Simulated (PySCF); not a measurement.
Fractional electron number in Rn⁺ (radon, charge +1)

The 6p beta orbital of [Xe] 4f14 5d10 6s2 6p5 is emptied in steps (occupation f), with all orbitals relaxed, ending at [Xe] 4f14 5d10 6s2 6p4. Computed with PySCF 2.14 in aug-cc-pVDZ-PP with ECP60MDF, with a scalar-relativistic core potential. The exact energy is a straight line in f; departures are measured from the line between the end points of the same method.

```
   f  UHF (eV)  LDA (eV)  PBE (eV)  PBE0 (eV)  r2SCAN (eV)  LC-wPBE (eV)  BHandHLYP (eV)  wB97X (eV)  CAM-B3LYP (eV)  TPSS (eV)
   1     0.000     0.000     0.000      0.000        0.000         0.000           0.000       0.000           0.000      0.000
0.75     0.116    -0.831    -0.804     -0.576       -0.735        -0.067          -0.372      -0.168          -0.349     -0.786
 0.5     0.151    -1.110    -1.072     -0.767       -0.966        -0.086          -0.500      -0.238          -0.468     -1.046
0.25     0.111    -0.833    -0.804     -0.574       -0.713        -0.062          -0.379      -0.192          -0.354     -0.783
   0     0.000     0.000     0.000      0.000        0.000         0.000           0.000       0.000           0.000      0.000
```

**Question.** For TPSS, how does the orbital energy at f = 1 compare with the removal energy?

**Answer.** −ε = 15.654 eV against a total-energy difference of 19.846 eV. By Janak's theorem ε = ∂E/∂f, so the gap between them reflects the curvature. Along the path −ε is 17.753 (f = 0.75), 19.855 (f = 0.5), 21.939 (f = 0.25) eV.

```csv
method,E(f=0) − E(f=1) (eV),−ε at f=1 (eV),−ε at f=0.5 (eV)
UHF,18.879,19.514,18.865
LDA,20.193,15.776,20.186
PBE,19.855,15.573,19.854
PBE0,19.892,16.817,19.897
r2SCAN,19.851,15.887,19.913
LC-wPBE,19.913,19.551,19.925
BHandHLYP,19.880,17.906,19.863
wB97X,19.963,19.110,19.900
CAM-B3LYP,20.027,18.178,20.014
TPSS,19.846,15.654,19.855
```

Reference removal energy between the ground levels: 18.99 ± 0.06 eV (theoretical estimate listed by NIST; NIST Atomic Spectra Database, ionization energies). The calculation has no spin-orbit coupling. UHF lacks correlation.
